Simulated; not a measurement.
## Nudged elastic band run: CH₅F₃Si

Input file:

```yaml
crystal:
  periodic: [false, false, false]
  atoms:
    - { symbol: Si, position_ang: [-0.957888, 0.215477, 0.220713] }
    - { symbol: C, position_ang: [0.134376, -0.695128, -0.986129] }
    - { symbol: F, position_ang: [-1.733212, -0.783274, 1.24444] }
    - { symbol: F, position_ang: [-2.087799, 1.126007, -0.515249] }
    - { symbol: F, position_ang: [-0.085488, 1.250084, 1.156999] }
    - { symbol: H, position_ang: [2.182433, 0.674075, 1.320544] }
    - { symbol: H, position_ang: [1.451108, 0.867286, 1.271702] }
    - { symbol: H, position_ang: [0.834418, -1.354675, -0.454198] }
    - { symbol: H, position_ang: [-0.463343, -1.310944, -1.672809] }
    - { symbol: H, position_ang: [0.725294, 0.011092, -1.585912] }
magnetization:
  spin_polarized: true
basis:
  gaussian: { orbitals: STO-3G }
hamiltonian:
  xc: lda
neb:
  order_check: false
  images: 1
  f_tol: 0.05
  max_iterations: 60
  climbing: true
  final_atoms:
    - { symbol: Si, position_ang: [-1.08838185, 0.72555396, 1.25399943] }
    - { symbol: C, position_ang: [1.15183755, -0.72427586, -1.21606733] }
    - { symbol: F, position_ang: [-2.13107845, -0.12640872, 2.16759156] }
    - { symbol: F, position_ang: [-1.22645366, 0.14429038, -0.2803807] }
    - { symbol: F, position_ang: [-1.60860814, 2.26680838, 1.2143685] }
    - { symbol: H, position_ang: [1.90494821, -0.59088623, -0.42961406] }
    - { symbol: H, position_ang: [0.28988562, 0.61385689, 1.72880978] }
    - { symbol: H, position_ang: [1.10248154, -1.78675302, -1.48309009] }
    - { symbol: H, position_ang: [0.1488495, -0.37172029, -0.85593458] }
    - { symbol: H, position_ang: [1.45641868, -0.15046548, -2.09958151] }
  initial_path:
    images:
      - { positions_ang: [[-0.957888, 0.215477, 0.220713], [0.134376, -0.695128, -0.986129], [-1.733212, -0.783274, 1.24444], [-2.087799, 1.126007, -0.515249], [-0.085488, 1.250084, 1.156999], [2.182433, 0.674075, 1.320544], [1.451108, 0.867286, 1.271702], [0.834418, -1.354675, -0.454198], [-0.463343, -1.310944, -1.672809], [0.725294, 0.011092, -1.585912]] }
      - { positions_ang: [[-0.72908091, 0.48113401, 0.55227069], [0.50747669, -0.56541451, -0.88433099], [-1.17588161, -0.3997802, 1.78774547], [-2.1403186, 0.58266133, -0.19895879], [-0.40837755, 2.02683352, 0.65880819], [0.91981171, -0.12042099, 0.38816973], [0.98976057, 0.27372688, 1.2839169], [0.85866599, -1.54458861, -0.5562241], [-0.13861852, -0.77635288, -1.74386646], [1.31646123, 0.04220144, -1.28742965]] }
      - { positions_ang: [[-1.08838185, 0.72555396, 1.25399943], [1.15183755, -0.72427586, -1.21606733], [-2.13107845, -0.12640872, 2.16759156], [-1.22645366, 0.14429038, -0.2803807], [-1.60860814, 2.26680838, 1.2143685], [1.90494821, -0.59088623, -0.42961406], [0.28988562, 0.61385689, 1.72880978], [1.10248154, -1.78675302, -1.48309009], [0.1488495, -0.37172029, -0.85593458], [1.45641868, -0.15046548, -2.09958151]] }
```

Command:

```bash
$ dft run input.yaml --threads 1 --pin off --max-ram 2048MiB --backend cpu --events-out ev --progress --plain --runs-dir out
```

Output, in part (warnings, iteration lines, the closing report on the highest movable image, with atoms numbered from 0):

```
NEB end point (image 0): max|allowed force component| = 2.814e-2 eV/Å (the criterion of neb.relax_end_points is 1.000e-2)
NEB end point (image 2): max|allowed force component| = 2.668e-2 eV/Å (the criterion of neb.relax_end_points is 1.000e-2)
WARN: NEB: the barrier is in doubt: the path turns back at the climbing image. Check it with more images (neb.images), a lower neb.f_tol or relaxed end points
NEB iter   1: max|band force component| = 3.687e0 eV/Å  barrier→ = 4.1388 eV  barrier← = 4.1545 eV  Δτ_max = 0.1739 Å  (72 SCF iters)
NEB iter   2: max|band force component| = 2.528e0 eV/Å  barrier→ = 3.7874 eV  barrier← = 3.8030 eV  Δτ_max = 0.1926 Å  (30 SCF iters)
NEB iter   3: max|band force component| = 1.960e0 eV/Å  barrier→ = 2.8289 eV  barrier← = 2.8445 eV  Δτ_max = 0.1972 Å  (31 SCF iters)
NEB iter   4: max|band force component| = 1.512e0 eV/Å  barrier→ = 2.2147 eV  barrier← = 2.2303 eV  Δτ_max = 0.1994 Å  (26 SCF iters)
NEB iter   5: max|band force component| = 1.145e0 eV/Å  barrier→ = 1.4285 eV  barrier← = 1.4441 eV  Δτ_max = 0.2000 Å  (31 SCF iters)
NEB iter   6: max|band force component| = 1.291e0 eV/Å  barrier→ = 0.8080 eV  barrier← = 0.8237 eV  Δτ_max = 0.1007 Å  (30 SCF iters)
NEB iter   7: max|band force component| = 1.141e0 eV/Å  barrier→ = 0.6328 eV  barrier← = 0.6485 eV  Δτ_max = 0.1005 Å  (25 SCF iters)
NEB iter   8: max|band force component| = 8.018e-1 eV/Å  barrier→ = 0.4862 eV  barrier← = 0.5019 eV  Δτ_max = 0.1006 Å  (26 SCF iters)
NEB iter   9: max|band force component| = 6.235e-1 eV/Å  barrier→ = 0.3871 eV  barrier← = 0.4027 eV  Δτ_max = 0.1015 Å  (25 SCF iters)
NEB iter  10: max|band force component| = 5.166e-1 eV/Å  barrier→ = 0.3030 eV  barrier← = 0.3186 eV  Δτ_max = 0.1022 Å  (24 SCF iters)
NEB iter  11: max|band force component| = 4.752e-1 eV/Å  barrier→ = 0.2029 eV  barrier← = 0.2186 eV  CI = image 1  Δτ_max = 0.1020 Å  (26 SCF iters)
NEB iter  12: max|band force component| = 5.530e-1 eV/Å  barrier→ = 0.1475 eV  barrier← = 0.1631 eV  CI = image 1  Δτ_max = 0.0998 Å  (25 SCF iters)
NEB iter  13: max|band force component| = 5.419e-1 eV/Å  barrier→ = 0.1326 eV  barrier← = 0.1483 eV  CI = image 1  Δτ_max = 0.1977 Å  (23 SCF iters)
NEB iter  14: max|band force component| = 7.281e-1 eV/Å  barrier→ = 0.1490 eV  barrier← = 0.1646 eV  CI = image 1  Δτ_max = 0.1980 Å  (24 SCF iters)
NEB iter  15: max|band force component| = 1.373e0 eV/Å  barrier→ = 0.2586 eV  barrier← = 0.2742 eV  CI = image 1  Δτ_max = 0.2000 Å  (25 SCF iters)
NEB iter  16: max|band force component| = 1.708e0 eV/Å  barrier→ = 0.2517 eV  barrier← = 0.2674 eV  CI = image 1  Δτ_max = 0.1996 Å  (26 SCF iters)
NEB iter  17: max|band force component| = 1.857e0 eV/Å  barrier→ = 0.2888 eV  barrier← = 0.3044 eV  CI = image 1  Δτ_max = 0.2000 Å  (24 SCF iters)
NEB iter  18: max|band force component| = 1.851e0 eV/Å  barrier→ = 0.2873 eV  barrier← = 0.3029 eV  CI = image 1  Δτ_max = 0.1986 Å  (23 SCF iters)
NEB iter  19: max|band force component| = 1.786e0 eV/Å  barrier→ = 0.2892 eV  barrier← = 0.3048 eV  CI = image 1  Δτ_max = 0.1982 Å  (23 SCF iters)
NEB iter  20: max|band force component| = 1.718e0 eV/Å  barrier→ = 0.2903 eV  barrier← = 0.3059 eV  CI = image 1  Δτ_max = 0.1972 Å  (24 SCF iters)
NEB iter  21: max|band force component| = 1.591e0 eV/Å  barrier→ = 0.2793 eV  barrier← = 0.2950 eV  CI = image 1  Δτ_max = 0.1999 Å  (24 SCF iters)
NEB iter  22: max|band force component| = 1.481e0 eV/Å  barrier→ = 0.2793 eV  barrier← = 0.2950 eV  CI = image 1  Δτ_max = 0.1995 Å  (24 SCF iters)
NEB iter  23: max|band force component| = 1.249e0 eV/Å  barrier→ = 0.2422 eV  barrier← = 0.2578 eV  CI = image 1  Δτ_max = 0.1947 Å  (24 SCF iters)
NEB iter  24: max|band force component| = 9.687e-1 eV/Å  barrier→ = 0.2723 eV  barrier← = 0.2879 eV  CI = image 1  Δτ_max = 0.1982 Å  (27 SCF iters)
NEB iter  25: max|band force component| = 7.718e-1 eV/Å  barrier→ = 0.1727 eV  barrier← = 0.1883 eV  CI = image 1  Δτ_max = 0.1979 Å  (24 SCF iters)
NEB iter  26: max|band force component| = 7.520e-1 eV/Å  barrier→ = 0.1416 eV  barrier← = 0.1572 eV  CI = image 1  Δτ_max = 0.1991 Å  (24 SCF iters)
NEB iter  27: max|band force component| = 8.990e-1 eV/Å  barrier→ = 0.1757 eV  barrier← = 0.1913 eV  CI = image 1  Δτ_max = 0.1985 Å  (25 SCF iters)
NEB iter  28: max|band force component| = 6.266e-1 eV/Å  barrier→ = 0.1492 eV  barrier← = 0.1648 eV  CI = image 1  Δτ_max = 0.2000 Å  (23 SCF iters)
NEB iter  29: max|band force component| = 3.369e-1 eV/Å  barrier→ = 0.0418 eV  barrier← = 0.0575 eV  CI = image 1  Δτ_max = 0.1986 Å  (25 SCF iters)
NEB iter  30: max|band force component| = 3.245e-1 eV/Å  barrier→ = 0.0275 eV  barrier← = 0.0432 eV  CI = image 1  Δτ_max = 0.1988 Å  (25 SCF iters)
NEB iter  31: max|band force component| = 2.420e-1 eV/Å  barrier→ = 0.0196 eV  barrier← = 0.0353 eV  CI = image 1  Δτ_max = 0.1110 Å  (24 SCF iters)
NEB iter  32: max|band force component| = 1.543e-1 eV/Å  barrier→ = 0.0127 eV  barrier← = 0.0284 eV  CI = image 1  Δτ_max = 0.1556 Å  (25 SCF iters)
NEB iter  33: max|band force component| = 4.200e-2 eV/Å  barrier→ = 0.0122 eV  barrier← = 0.0278 eV  CI = image 1  Δτ_max = 0.0000 Å  (49 SCF iters)
Total energy: -16828.18445723 eV, -618.4243722501 hartree
Atom 0 at    -0.849236     0.361339     0.140674 Å, force    -0.000083     0.013954     0.044413 eV/Å
Atom 1 at     0.188628    -0.300310    -1.262444 Å, force    -0.000972     0.001607    -0.003807 eV/Å
Atom 2 at     0.084761     0.983743     1.344267 Å, force     0.002452    -0.003671    -0.016493 eV/Å
Atom 3 at    -1.776621    -0.782857     0.828565 Å, force    -0.017601    -0.023578    -0.003238 eV/Å
Atom 4 at    -1.831993     1.570846    -0.324874 Å, force    -0.000943     0.019404    -0.005789 eV/Å
Atom 5 at     1.749107    -0.499629     2.087198 Å, force     0.015312    -0.003925    -0.003302 eV/Å
Atom 6 at     1.217568    -0.014974     1.849561 Å, force    -0.017278     0.009588    -0.003724 eV/Å
Atom 7 at    -0.184954     0.061415    -2.229722 Å, force     0.011958    -0.007158     0.004626 eV/Å
Atom 8 at     1.233853     0.018093    -1.156661 Å, force     0.006456     0.007407    -0.007512 eV/Å
Atom 9 at     0.168785    -1.397665    -1.276463 Å, force     0.000698    -0.013628    -0.005174 eV/Å
Dipole moment:    -0.058232    -0.011790    -0.294611 e Å
```

It converged. The order of the stationary point at the top wasn't checked. A band with more images between the same ends climbed to 4.35 eV, so this one has probably stepped over the top. So few images can step over the top or miss a turn of the path. The orbitals stay closed-shell, which can raise the energy where a bond breaks towards radicals; this wasn't checked here. Limits of this set-up: minimal basis.

Final band (atoms are numbered from 1 in the order of the input):

```tsv
image	path coordinate (Å)	energy (eV)	Si1–C2 (Å)	H6–H7 (Å)	Si1–H7 (Å)
0	0.00	0.000	1.87	0.76	2.71
1	5.81	0.012	1.87	0.76	2.71
2	11.46	-0.016	3.64	2.95	1.46
```

Time of the run: 29 s on 1 CPU thread of a shared host.
